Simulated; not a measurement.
Question: Cm91+, configuration [He] 2s2 2p1. Method: scalar-relativistic Kohn-Sham, PBEsol, spin-polarised, spherical densities, finite nucleus; open shells are filled with parallel spins first (spin-orbit coupling, left out, can overturn this in heavy ions); Fermi nuclear charge, rms radius 5.8153 fm; computed with a radial shooting solver on a logarithmic mesh with Libxc functionals. Some entries of the table are withheld. Estimate them.

| orbital | occ. | eigenvalue (hartree) | r(max) (bohr) |
|---|---|---|---|
| 1s up | 1 | -5189.669 | 0.007503 |
| 1s down | 1 | -5188.583 | 0.007502 |
| 2s up | 1 | (1) | 0.04434 |
| 2s down | 1 | (2) | 0.04435 |
| 2p up | 1 | (3) | 0.03795 |
| 2p down | 0 | (4) | 0.03797 |

Answer: 
(1) 2s up eigenvalue (hartree): -1304.573
(2) 2s down eigenvalue (hartree): -1302.433
(3) 2p up eigenvalue (hartree): -1145.809
(4) 2p down eigenvalue (hartree): -1143.432

The run behind this took 0.07 s of wall time on one thread (processor not recorded).
